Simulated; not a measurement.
Spin gap: PBE against PBE0 for 9 heavier d-metal (4d or 5d) species (kcal/mol; each level at its own relaxed geometries; where no basis is named, def2-TZVP with def2 ECPs; DFT functionals carry a dispersion term only where D3 is named).

| species | quantity | PBE | PBE0 | PBE − PBE0 |
|---|---|---|---|---|
| ReN | quintet above triplet | 25.6 | 20.7 | +4.9 |
| IrN | triplet above singlet | 21.6 | 17.4 | +4.2 |
| [WF4(OH)]+ (SMILES [OH][W+]([F])([F])([F])[F]) | triplet above singlet | 84.4 | 74.4 | +10.0 |
| RhH3 | triplet above singlet | 35.3 | 31.0 | +4.3 |
| Ru(O)4 | triplet above singlet | 48.1 | 33.1 | +15.0 |
| Mo(O)F4 | triplet above singlet | 61.7 | 51.3 | +10.4 |
| OsH4 | quintet above singlet | 49.1 | 42.2 | +6.9 |
| Ta(O)F3 | triplet above singlet | 98.8 | 92.9 | +5.9 |
| W(O)F3 | quartet above doublet | 89.3 | 82.5 | +6.8 |

Over these rows PBE lies above PBE0 in 9 and below it in 0. Mean signed difference +7.60 kcal/mol (median +6.78), mean absolute 7.60 kcal/mol. Range: +4.2 (IrN) to +15.0 (Ru(O)4); nearest: IrN.

Energies are electronic, between relaxed structures, without zero-point terms. PBE0 is itself an approximate functional, so these are differences between two approximations. How the rows were picked: each rests on the lowest structure that PBE0 found for a species, and only if it has the bonds drawn (isomer and cluster sets apart). 47 such values of this class stand on points that pass the checks (modes over 15 cm⁻¹, clear bonding, no singlet with degenerate open orbitals and, where defined, T1 under 0.022 for singlets or 0.03 for open shells and <S²> within 0.1 of the pure value); species with a large T1 in CCSD(T) are not taken. For 23 of them PBE reaches like points (same bonds, angles within 12°, torsions within 30°, angle sums at three-coordinate atoms within 8°; open shells and d metals also within 0.045 Å and 12 % in the top mode, and no diatomic both longer by over 0.015 Å and stiffer by over 3 % at one level) that pass too; the other 24 are left out, so the spread may be understated. These 9, one a species, are a random draw from those not tabulated elsewhere. Differences are taken before rounding.

Spin–orbit coupling is left out, which matters for heavy atoms.
